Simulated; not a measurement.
All-electron atom: Bh7+ in [Rn] 5f14. Calculated with a radial shooting solver on a logarithmic mesh with Libxc functionals: scalar-relativistic Kohn-Sham, exchange-only LDA, spin-polarised, spherical densities, point nucleus.

Radial electron density D(r) = 4 pi r^2 rho(r):

| r (bohr) | D(r) (e/bohr) |
|---|---|
| 0.0006267 | 32.24 |
| 0.0007237 | 37.76 |
| 0.0008358 | 44.07 |
| 0.0009653 | 51.23 |
| 0.001115 | 59.29 |
| 0.001287 | 68.26 |
| 0.001475 | 77.54 |
| 0.001703 | 88.15 |
| 0.001967 | 99.42 |
| 0.002272 | 111.1 |
| 0.002624 | 122.9 |
| 0.00303 | 134.3 |
| 0.0035 | 144.8 |
| 0.004042 | 153.7 |
| 0.004668 | 160.3 |
| 0.00539 | 164.2 |
| 0.006225 | 164.8 |
| 0.00719 | 162.1 |
| 0.008303 | 156.8 |
| 0.009589 | 149.9 |
| 0.01107 | 143.4 |
| 0.01279 | 139.6 |
| 0.01465 | 140.9 |
| 0.01692 | 148.8 |
| 0.01954 | 163.8 |
| 0.02257 | 183.5 |
| 0.02607 | 203.4 |
| 0.0301 | 217.5 |
| 0.03477 | 220.5 |
| 0.04015 | 211.1 |
| 0.04637 | 193.9 |
| 0.05355 | 178.5 |
| 0.06185 | 175.1 |
| 0.07142 | 187.1 |
| 0.08249 | 206.9 |
| 0.09526 | 218.4 |
| 0.11 | 209.1 |
| 0.1271 | 181.6 |
| 0.1456 | 155.4 |
| 0.1681 | 145.6 |
| 0.1942 | 156.0 |
| 0.2242 | 167.2 |
| 0.259 | 157.7 |
| 0.2991 | 125.5 |
| 0.3454 | 89.16 |
| 0.3989 | 68.04 |
| 0.4606 | 64.22 |
| 0.532 | 65.62 |
| 0.6144 | 61.54 |
| 0.7096 | 51.20 |
| 0.8195 | 39.36 |
| 0.9464 | 29.34 |
| 1.093 | 21.30 |
| 1.262 | 14.43 |
| 1.446 | 8.921 |
| 1.67 | 4.544 |
| 1.929 | 1.877 |
| 2.228 | 0.6052 |
| 2.572 | 0.1465 |
| 2.971 | 0.02552 |
| 3.431 | 0.003043 |
| 3.963 | 0.0002350 |

D(r) has 5 maxima, at r = 0.00593, 0.0334, 0.0968, 0.230, 0.528 bohr, and minima at 0.0133, 0.0594, 0.165, 0.450 bohr, inside which lie 1.79, 10.59, 30.23, 63.18 electrons.

Time and hardware: the calculation behind this took 0.39 s (wall time) on one thread (processor not recorded).
